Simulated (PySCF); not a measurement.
Choosing a molecule for a target property.

All species are isolated and taken at one optimised geometry (atoms past krypton carry core potentials, spin–orbit coupling is left out); the electronic structure was computed with PySCF and density fitting.

Dipoles, sizes and rotational constants follow the conformer. The torsions of the flexible species, by atom-mapped SMILES:
- `[CH3:1][NH:2][AlH2-:3][O+:4]([CH3:5])[CH3:6]`: C1–N2–Al3–O4 89°, N2–Al3–O4–C5 -66°
- `[CH:1]#[C:2]/[CH:3]=[CH:4]/[CH:5]=[S:6]`: C3–C4–C5–S6 180°
- `[CH3:1][O:2][C:3](=[O:4])[CH:5]([CH3:6])[CH3:7]`: C1–O2–C3–O4 -1°, O2–C3–C5–C6 171°
- `[CH3:1][c:2]1[cH:3][cH:4][cH:5][c:6]([C:7](=[O:8])[F:9])[cH:10]1`: C5–C6–C7–O8 179°
- `[CH3:1][CH2:2][CH2:3][C:4]#[C:5][C:6](=[O:7])[O:8][CH3:9]`: C1–C2–C3–C4 62°, C5–C6–O8–C9 179°

**Question.** Wanted: vertical ionisation energy below 8.8 eV (ΔSCF CAM-B3LYP/def2-SVPD) and lowest triplet excitation (Tamm–Dancoff) below 5 eV (TDA CAM-B3LYP/def2-SVPD), at PBE0-D3(BJ)/def2-SVP geometries. Which candidate meets both?
A. `C#C/C=C/C=S`
B. `[H][Sn][H]`
C. `C[NH][AlH2-][O+](C)C`
D. `COC(=O)C(C)C`
E. `[H][Ga]([H])[I]`

**Answer.** A. Computed values:
| species | vertical ionisation energy | lowest triplet excitation (Tamm–Dancoff) |
| --- | --- | --- |
| C[NH][AlH2-][O+](C)C | 8.09 eV | 5.22 eV |
| C#C/C=C/C=S | 8.55 eV | 1.61 eV |
| [H][Sn][H] | 9.05 eV | 1.38 eV |
| [H][Ga]([H])[I] | 9.74 eV | 4.18 eV |
| COC(=O)C(C)C | 10.29 eV | 5.39 eV |

**Question.** Wanted: HOMO energy between -9 eV and -7.9 eV (CAM-B3LYP/def2-SVPD) and smallest rotational constant above 1.2 GHz (PBE0-D3(BJ)/def2-SVP), at PBE0-D3(BJ)/def2-SVP geometries. Which candidate meets both?
A. `[H][Ga]([H])[I]`
B. `CCCC#CC(=O)OC`
C. `CC1=CC(C(=O)F)=CC=C1`
D. `[AlH2-]([O+](C)C)[NH]C`
E. `C#C/C=C/C=S`
F. `[SnH2]`

**Answer.** A. Computed values:
| species | HOMO energy | smallest rotational constant |
| --- | --- | --- |
| CCCC#CC(=O)OC | -9.22 eV | 0.550 GHz |
| CC1=CC(C(=O)F)=CC=C1 | -8.84 eV | 0.689 GHz |
| [H][Ga]([H])[I] | -8.69 eV | 1.728 GHz |
| C#C/C=C/C=S | -8.00 eV | 0.939 GHz |
| [SnH2] | -7.84 eV | 79.601 GHz |
| [AlH2-]([O+](C)C)[NH]C | -7.32 eV | 1.465 GHz |

**Question.** Wanted: dipole moment above 4 D (CAM-B3LYP/def2-SVPD) and electronic spatial extent ⟨r²⟩ about the centre of nuclear charge below 1300 bohr² (CAM-B3LYP/def2-SVPD), at PBE0-D3(BJ)/def2-SVP geometries. Which candidate meets both?
A. `C#C/C=C/C=S`
B. `CC1=CC(C(=O)F)=CC=C1`
C. `C[NH][AlH2-][O+](C)C`
D. `CCCC#CC(=O)OC`
E. `COC(=O)C(C)C`

**Answer.** C. Computed values:
```csv
species,dipole moment,electronic spatial extent ⟨r²⟩ about the centre of nuclear charge
COC(=O)C(C)C,1.90 D,882 bohr²
CCCC#CC(=O)OC,2.24 D,2047 bohr²
C#C/C=C/C=S,3.09 D,1114 bohr²
CC1=CC(C(=O)F)=CC=C1,4.26 D,1562 bohr²
C[NH][AlH2-][O+](C)C,4.65 D,960 bohr²
```

**Question.** Wanted: static isotropic polarisability between 60 au and 75 au (CAM-B3LYP/def2-SVPD) and lowest singlet excitation above 4.6 eV (TDDFT CAM-B3LYP/def2-SVPD), at PBE0-D3(BJ)/def2-SVP geometries. Which candidate meets both?
A. `C[NH][AlH2-][O+](C)C`
B. `COC(=O)C(C)C`
C. `[H][Ga]([H])[I]`
D. `Cc1cccc(C(=O)F)c1`
E. `[SnH2]`
F. `C#C/C=C/C=S`

**Answer.** B. Computed values:
```
             species  static isotropic polarisability  lowest singlet excitation
              [SnH2]                          48.2 au                    2.30 eV
     [H][Ga]([H])[I]                          66.6 au                    4.33 eV
        COC(=O)C(C)C                          68.5 au                    5.92 eV
C[NH][AlH2-][O+](C)C                          81.5 au                    5.41 eV
   Cc1cccc(C(=O)F)c1                          96.4 au                    4.89 eV
         C#C/C=C/C=S                         100.2 au                    2.06 eV
```

Wall-clock times with 3 to 19 atoms in the input: PBE0-D3(BJ)/def2-SVP geometry optimisation (6 runs), 1 s to 4.5 min each; TDDFT CAM-B3LYP/def2-SVPD (7 runs), 1.3 s to 5.2 min each. They ran on one thread (processor not recorded). This isn't a like-for-like benchmark.
